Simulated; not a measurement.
Values are calculated unless marked as measured or tabulated.
Ac69+, 20 electrons, occupied as [Ar] 3d2.

Level of theory: scalar-relativistic Kohn-Sham, PBEsol, spin-polarised, spherical densities, finite nucleus; open shells are filled with parallel spins first (spin-orbit coupling, left out, can overturn this in heavy ions); Fermi nuclear charge, rms radius 5.6697 fm (a radial shooting solver on a logarithmic mesh with Libxc functionals).

Energy parts (eV):
total: -552416.62
kinetic: 660678.74
electron-nucleus: -1265204.18
Hartree: 58483.88
exchange-correlation: -6375.06

Orbitals (lengths in bohr, moments of r in powers of bohr; r(max) is where P^2 peaks):
orbital,occ.,eigenvalue (eV),r(max)
1s up,1,-112491.8,0.008620
1s down,1,-112491.6,0.008620
2s up,1,-25153.08,0.05067
2s down,1,-25139.40,0.05066
2p up,3,-22018.80,0.04286
2p down,3,-22007.26,0.04285
3s up,1,-9719.940,0.1391
3s down,1,-9703.330,0.1392
3p up,3,-8819.508,0.1396
3p down,3,-8803.145,0.1396
3d up,2,-8131.043,0.1120
3d down,0,-8110.114,0.1121
4s up,0,-5052.380,0.2819
4s down,0,-5046.333,0.2822
4p up,0,-4695.169,0.2903
4p down,0,-4689.298,0.2906

The highest occupied level is 3d up at -8131.0 eV. For comparison, the ionisation energy in NIST's Atomic Spectra Database is 8310 eV (theoretical). In exact Kohn-Sham theory the highest level is minus the ionisation energy, but local and semilocal functionals leave it too shallow, through self-interaction and a potential that decays too fast; potentials with the right tail come closer. The density falls to 0.001 e/bohr^3 at r = 0.49 bohr. The spin density at the nucleus is -119.4 e/bohr^3 (1s -21.0, 2s -341.2, 3s 242.8). Summed over all electrons, <r^2> = 0.2753 bohr^2, which gives a Langevin (diamagnetic) susceptibility term of -0.218 x 10^-6 cm^3/mol.

Timing: the run behind this took 0.12 s of wall time on one thread (processor not recorded).
